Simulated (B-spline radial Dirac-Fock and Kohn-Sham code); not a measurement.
**Subshell cross sections of Rf⁴⁺, photon energy 2440 eV**

System: rutherfordium as Rf⁴⁺ in the configuration 1s2 2s2 2p6 3s2 3p6 3d10 4s2 4p6 4d10 4f14 5s2 5p6 5d10 5f14 6s2 6p6 (predicted ground configuration).

Level of theory: independent-particle photoionisation in a Dirac-Hartree-Slater potential with a Latter tail, all multipoles, thresholds from Dirac-Fock ΔSCF; a radial B-spline solver. The asymmetry parameter β is from the dipole term alone. Kinetic energies are from the vacuum level.

```csv
subshell,electrons,binding (eV),kinetic (eV),σ (kb),β
4s,2,2315.6,124.4,14.6,0.93
4p1/2,2,2098.8,341.2,11.3,0.25
4p3/2,4,1625.6,814.4,68.7,0.81
4d3/2,4,1288.5,1151.5,98.4,0.71
4d5/2,6,1206.5,1233.5,146,1.08
4f5/2,6,761.5,1678.5,148,0.99
4f7/2,8,738.9,1701.1,?,?
5s,2,592.5,1847.5,5.88,1.29
5p1/2,2,499.5,1940.5,5.24,1.32
5p3/2,4,375.2,2064.8,20.6,1.26
5d3/2,4,238.4,2201.6,22.7,1.11
5d5/2,6,219.9,2220.1,32.4,1.37
5f5/2,6,64.12,2375.9,17.8,1.13
5f7/2,8,61.22,2378.8,21.8,1.13
6s,2,127.0,2313.0,1.33,1.34
6p1/2,2,95.22,2344.8,1.06,1.43
6p3/2,4,72.73,2367.3,3.43,1.33
```

Task: What are σ and β for 4f7/2?

Result: σ = 186 kb, the largest of all subshells and 23 % of the total, and β = 1.00.

Run: 8.8 s of CPU time on 1 thread of AMD EPYC 7R43 64-Core Processor (shared host), peak memory 0.50 GiB.

Values without a named source are computed, but for edge energies of neutral atoms, which are taken from tables.
